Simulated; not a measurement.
The polonium ion Po50+, configuration [Ar] 3d10 4s2 4p4. Calculated with a radial shooting solver on a logarithmic mesh with Libxc functionals: Dirac Kohn-Sham, LB94 model potential, spin-unpolarised, spherical densities, finite nucleus; open shells fill j = l - 1/2 first; Fermi nuclear charge, rms radius 5.5628 fm.

Unscreened Slater integrals over Kohn-Sham orbitals (hartree). Large and small components are both included. Empty in this configuration: 4d3/2.

F0(4p3/2,4p3/2): 2.5669
F2(4p3/2,4p3/2): 1.3252
F0(4p3/2,4p1/2): 2.6510
G2(4p3/2,4p1/2): 1.3184
F0(4p3/2,4s1/2): 2.6309
G1(4p3/2,4s1/2): 1.7452
F0(4p3/2,3d5/2): 3.2538
F2(4p3/2,3d5/2): 0.94880
G1(4p3/2,3d5/2): 0.30302
G3(4p3/2,3d5/2): 0.30872
F0(4p3/2,4d3/2): 2.6166
F2(4p3/2,4d3/2): 1.3201
G1(4p3/2,4d3/2): 1.5846
G3(4p3/2,4d3/2): 1.0273
F0(4p1/2,4p1/2): 2.7493
F0(4p1/2,4s1/2): 2.7248
G1(4p1/2,4s1/2): 1.8033
F0(4p1/2,3d5/2): 3.4404
G3(4p1/2,3d5/2): 0.34327
F0(4p1/2,4d3/2): 2.7103
G1(4p1/2,4d3/2): 1.7257
F0(4s1/2,4s1/2): 2.7035
F0(4s1/2,3d5/2): 3.3793
G2(4s1/2,3d5/2): 0.32661
F0(4s1/2,4d3/2): 2.6878
G2(4s1/2,4d3/2): 1.3132
F0(3d5/2,3d5/2): 5.9096
F2(3d5/2,3d5/2): 3.0347
F4(3d5/2,3d5/2): 1.9580
F0(3d5/2,4d3/2): 3.4070
F2(3d5/2,4d3/2): 1.0548
G2(3d5/2,4d3/2): 0.41382
G4(3d5/2,4d3/2): 0.33080
F0(4d3/2,4d3/2): 2.6818
F2(4d3/2,4d3/2): 1.3524

Run time: the calculation behind this took 0.08 s (wall time) on one thread (processor not recorded).
